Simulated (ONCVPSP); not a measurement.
# P (Z = 15): ONCV pseudisation with PBE, scalar-relativistic reference atom.

phosphorus (P), optimised norm-conserving Vanderbilt (ONCV), made with ONCVPSP 4.0.1 (PBE, scalar-relativistic). Core [Ne], reference 3s2 3p3. Waves: 3s: rc 1.15 bohr, ncon 4, nbas 7, qcut 6.2 1/bohr, 2 projectors, debl 1.2 Ha; 3p: rc 1.85 bohr, ncon 4, nbas 7, qcut 4.4 1/bohr, 2 projectors, debl 1.8 Ha; d scattering state at 0.13 Ha: rc 1.50 bohr, ncon 4, nbas 8, qcut 7.1 1/bohr, 1 projector. Local part: polynomial inside 0.80 bohr (lpopt 4, dvloc0 0 Ha). Core correction: Teter function fitted to the true core (icmod 2), fcfact 0.35.

All-electron outer shells of the reference configuration (PBE, scalar-relativistic, ld1.x):

| shell | level (eV) | outermost node (bohr) | outermost maximum (bohr) |
| --- | --- | --- | --- |
| 2s | -173.99 | 0.14 | 0.42 |
| 2p | -124.49 | – | 0.36 |
| 3s | -13.97 | 0.65 | 1.58 |
| 3p | -5.51 | 0.64 | 1.83 |

(1) Is a potential produced?

Answers

(1) No. ONCVPSP 4.0.1 stopped with "optimize: ERROR ps0norm > uunorm, code will stop": the continuity conditions at rc already need more norm inside rc than the all-electron wave has, so norm conservation cannot be met. It happened in the s channel.

Timing: the ONCVPSP run behind this lasted 0.26 s of wall time on one thread (processor not recorded).
